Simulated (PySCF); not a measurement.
A PySCF script (with the pyscf-properties extension) for the NMR shieldings of SMILES C[Si]1(C)CC[PH](=S)CC1, C6H15PSSi, on a GFN2-xTB geometry:

```python
import basis_set_exchange as bse
import numpy as np
from pyscf import gto, dft
from pyscf.prop import nmr

atoms = """
C    -1.803701   -0.693524    1.264904
Si   -0.958997    0.132492   -0.232226
C    -2.238726    0.824065   -1.456421
C     0.147433   -1.142996   -1.128631
C     1.354606   -1.537452   -0.289209
P     2.417422   -0.116216    0.166256
S     4.104056   -0.583883    0.982638
C     1.375512    1.033843    1.140033
C     0.169110    1.553069    0.370701
H    -2.428085    0.015208    1.800911
H    -1.081373   -1.092630    1.971561
H    -2.440967   -1.514626    0.950004
H    -1.770124    1.298449   -2.312436
H    -2.882414    0.035204   -1.829294
H    -2.871666    1.562524   -0.977105
H     0.499664   -0.729235   -2.075278
H    -0.418803   -2.042296   -1.375831
H     2.003843   -2.248854   -0.813901
H     1.056724   -2.011919    0.652530
H     2.502502    0.564382   -1.059936
H     1.077774    0.488320    2.042410
H     2.037013    1.847008    1.462087
H    -0.384583    2.244156    1.008031
H     0.522045    2.134675   -0.482830
"""
names = dict.fromkeys(["C", "Si", "P", "S", "H"], "pcSseg-1")
basis = {el: gto.basis.parse(bse.get_basis(n, elements=[el], fmt="nwchem")) for el, n in names.items()}
mol = gto.M(atom=atoms, basis=basis, charge=0, verbose=0)
mf = dft.RKS(mol, xc="PBE0")
mf.grids.level = 2
mf.grids.alignment = dft.numint.BLKSIZE   # the property module wants whole blocks of grid points
mf.conv_tol = 1e-9
mf.kernel()

calc = nmr.RKS(mf)   # GIAO
C = mf.mo_coeff
Co = C[:, mf.mo_occ > 0]
resp = mf.gen_response(singlet=True, hermi=2)
def vind(x):   # induced exchange potential for any number of trial vectors
    d = np.einsum("pi,xij,qj->xpq", C, 2 * x.reshape(-1, C.shape[1], Co.shape[1]), Co, optimize=True)
    return np.einsum("xpq,pi,qj->xij", resp(d - d.transpose(0, 2, 1)), C, Co, optimize=True).ravel()
mo1, _ = nmr.rhf.solve_mo1(calc, with_cphf=vind)
sigma = calc.kernel(mo1)
for i, s in enumerate(sigma):   # ppm
    w = np.linalg.eigvalsh((s + s.T) / 2)
    print("%2d %-2s iso %8.1f  s11 %8.1f  s22 %8.1f  s33 %8.1f" % (i, mol.atom_pure_symbol(i), w.mean(), *w))
```

Problem. What does it print?

Solution. 
```
 0 C  iso    192.3  s11    182.9  s22    195.5  s33    198.4
 1 Si iso    356.8  s11    339.5  s22    349.6  s33    381.5
 2 C  iso    188.9  s11    183.3  s22    188.4  s33    194.9
 3 C  iso    173.6  s11    168.2  s22    172.4  s33    180.3
 4 C  iso    152.0  s11    132.3  s22    146.5  s33    177.3
 5 P  iso    306.9  s11    235.5  s22    251.3  s33    433.9
 6 S  iso    748.6  s11    652.2  s22    762.9  s33    830.7
 7 C  iso    152.1  s11    132.3  s22    146.5  s33    177.4
 8 C  iso    173.6  s11    168.2  s22    172.4  s33    180.3
 9 H  iso     31.8  s11     27.3  s22     28.5  s33     39.6
10 H  iso     31.2  s11     26.1  s22     30.6  s33     37.0
11 H  iso     31.8  s11     27.3  s22     28.5  s33     39.6
12 H  iso     31.9  s11     27.0  s22     29.7  s33     38.9
13 H  iso     31.8  s11     27.1  s22     29.1  s33     39.1
14 H  iso     31.8  s11     27.1  s22     29.1  s33     39.1
15 H  iso     30.9  s11     26.6  s22     30.0  s33     36.0
16 H  iso     30.7  s11     25.6  s22     28.8  s33     37.8
17 H  iso     29.3  s11     23.5  s22     29.0  s33     35.4
18 H  iso     29.9  s11     26.7  s22     30.5  s33     32.4
19 H  iso     25.1  s11     20.5  s22     24.8  s33     30.0
20 H  iso     29.9  s11     26.7  s22     30.5  s33     32.4
21 H  iso     29.3  s11     23.5  s22     29.0  s33     35.4
22 H  iso     30.7  s11     25.6  s22     28.8  s33     37.8
23 H  iso     30.9  s11     26.6  s22     30.0  s33     36.0
```

These numbers come from an equivalent density-fitted implementation of the same equations, which agrees with the script to about 0.01 ppm for H and up to a few tenths of a ppm for heavy atoms, so last digits may differ.

Problem. Turn these shieldings into chemical shifts. Scale: TMS for ¹³C (σ = 186.93 ppm), ²⁹Si (σ = 349.16 ppm), ¹H (σ = 31.72 ppm); H3PO4 for ³¹P (σ = 318.38 ppm); ³³S (σ = 503.73 ppm) vs CS2 (reference shieldings calculated alike).

Solution. Averaging equivalent atoms: C 4/7: 34.9; C 3/8: 13.3; C 2: -1.9; C 0: -5.3; Si 1: -7.7; P 5: 11.5; S 6: -245; H 19: 6.61; H 17/21: 2.39; H 18/20: 1.85; H 16/22: 1.00; H 15/23: 0.85; H 9/10/11: 0.11; H 12/13/14: -0.08 ppm. Experimental scales use liquid or dissolved standards, which lie at an offset from isolated H3PO4.

Size and cost of the density-fitted run: 249 basis functions, 77 s wall time on 1 thread of an Arm Neoverse V1, shared host.
